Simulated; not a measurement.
Charge is removed step by step from the 5d (averaged over the sub-levels emptied) level of Fm, starting from [Rn] 5f12 7s2. Calculated with a radial shooting solver on a logarithmic mesh with Libxc functionals: Dirac Kohn-Sham, BLYP, spin-unpolarised, spherical densities, finite nucleus; open shells are shared between the two j in proportion to 2j + 1; Fermi nuclear charge, rms radius 5.89 fm (estimated from 0.836 A^(1/3) + 0.57 fm). At the starting occupation the eigenvalue is -135.60 eV. Estimate the energy to remove one whole electron from this level, the eigenvalue at the end, and how far E(n) bends from a straight line.

Answer. Delta-SCF 143.06 eV; final eigenvalue -151.03 eV; the deviation from the straight line is -1.933 eV at 0.5 electron removed, the largest on the grid computed. Slater's transition state (half an electron removed) gives 142.94 eV. Integrating minus the eigenvalue over the occupation (Janak's theorem) gives 143.06 eV. The mean slope of the eigenvalue, de/dn, is 15.4 eV per electron.

Run times: 11 timed runs behind this took 0.16 to 0.18 s of wall time each (median 0.17 s), on one thread (processor not recorded).
